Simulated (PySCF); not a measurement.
Computed spin Hamiltonian

C5H8NOSi (doublet state).
Cartesian coordinates in Å at the GFN2-xTB level; atoms count from 1:
```
atom  x, y, z in Å
N1     0.7440    3.5659   -0.1928
C2     0.4048    2.4607   -0.0680
C3     0.0891    1.1464    0.0653
C4    -1.3032    0.6302   -0.0200
C5    -1.2440   -0.8504   -0.4109
C6    -0.1147   -1.5353    0.3655
Si7    1.2885   -0.2568    0.4482
O8     2.3609   -0.5670   -0.7318
H9    -1.7642    0.7259    0.9720
H10   -1.9151    1.2148   -0.7125
H11   -2.2056   -1.3331   -0.2287
H12   -1.0321   -0.9170   -1.4798
H13    0.1712   -2.4675   -0.1146
H14   -0.4566   -1.7864    1.3694
H15    1.9577   -0.0937    1.7374
H16    3.0116    0.0724   -1.0101
```

The hyperfine couplings belong to this conformer and change with its torsions.

The species is `N#C[C]1CCC[Si@H]1O` [radical].

Method used: PySCF, UKS B3LYP, pcH-1 on C H N O Si, non-relativistic, mean-field spin-orbit, GIAO. One conformer (not necessarily the lowest) at the GFN2-xTB geometry, without solvent, vibrations or thermal averaging. The geometry wasn't refined by DFT: couplings that depend on bond lengths, twists or pyramidal angles can differ widely from those at the functional's own minimum. No stability test was run, so a lower SCF solution isn't excluded.

* g1, g2, g3: 2.00226, 2.00322, 2.00382
* g_iso: 2.00310
* Form of g: rhombic: the two nearest values differ by 39 % of g3 − g1
* ⟨S²⟩: 0.7636 (exact 0.7500)
* Total energy: -614.85060 Eh

Isotropic coupling and dipolar principal values T1 to T3, in G (MHz turned into gauss with g_iso; 10 G = 1 mT):

| atom | isotope | a_iso | of which spin–orbit | T1 | T2 | T3 | Mulliken spin population |
| --- | --- | --- | --- | --- | --- | --- | --- |
| N1 | 14N | 3.2 | 0.0 | -6.5 | -5.1 | 11.7 | 0.38 |
| C2 | 13C | -19.2 | 0.0 | -7.1 | -0.5 | 7.6 | -0.21 |
| C3 | 13C | 23.5 | 0.0 | -22.0 | -21.6 | 43.7 | 0.81 |
| C4 | 13C | -9.0 | 0.0 | -0.9 | 0.0 | 0.9 | -0.07 |
| C5 | 13C | 4.0 | 0.0 | -0.6 | -0.4 | 1.0 | 0.01 |
| C6 | 13C | -0.5 | 0.0 | -0.3 | -0.1 | 0.4 | 0.00 |
| Si7 | 29Si | 9.1 | 0.0 | -0.9 | -0.3 | 1.3 | -0.01 |
| O8 | 17O | -3.0 | 0.0 | -1.7 | 0.8 | 0.8 | 0.01 |
| H9 | 1H | 46.1 | 0.0 | -1.7 | -0.8 | 2.5 | 0.05 |
| H10 | 1H | 14.6 | 0.0 | -1.4 | -0.9 | 2.3 | 0.02 |
| H11 | 1H | 0.1 | 0.0 | -0.6 | -0.5 | 1.1 | 0.00 |
| H12 | 1H | -0.5 | 0.0 | -1.0 | -0.7 | 1.7 | 0.00 |
| H13 | 1H | 1.0 | 0.0 | -0.4 | -0.4 | 0.9 | 0.00 |
| H14 | 1H | 0.9 | 0.0 | -0.6 | -0.5 | 1.1 | 0.00 |
| H15 | 1H | 5.1 | 0.0 | -1.0 | -0.5 | 1.5 | 0.01 |
| H16 | 1H | -0.3 | 0.0 | -0.9 | -0.3 | 1.2 | 0.00 |

The Mulliken spin populations are largest on C3 (+0.81), N1 (+0.38), C2 (-0.21) and C4 (-0.07). The positive populations add up to 1.29 and the negative ones to -0.29, together 2S = 1. The angles at C3 add up to 360.0°, so it is planar.

Axes: g2 points within 4° of the C3–C4 bond.

Under fast tumbling the dipolar parts average out, and these isotropic splittings remain (the largest six): 1 × 1H (H9, I = 1/2, 2 lines) with 4.61 mT, 1 × 1H (H10, I = 1/2, 2 lines) with 1.46 mT, 1 × 1H (H15, I = 1/2, 2 lines) with 0.51 mT, 1 × 14N (N1, I = 1, 3 lines) with 0.32 mT, 1 × 1H (H13, I = 1/2, 2 lines) with 0.10 mT and 1 × 1H (H14, I = 1/2, 2 lines) with 0.09 mT.

The 13C coupling of C3 (65.7 MHz) shows only in satellite lines or after enrichment, since that isotope makes up about 1.07 % of natural carbon.

The 29Si coupling of Si7 (25.5 MHz) shows only in satellite lines or after enrichment, since that isotope makes up about 4.7 % of natural silicon.

Examples of negative spin density at the nucleus (bohr⁻³): C2 (-0.0480), Si7 (-0.0287) and C4 (-0.0225).

Run time: the PySCF run behind this (16 atoms in its input) took 1.7 min (wall time) on one thread of Arm Neoverse V2, with a peak memory of 0.96 GiB. The host was shared with other jobs.
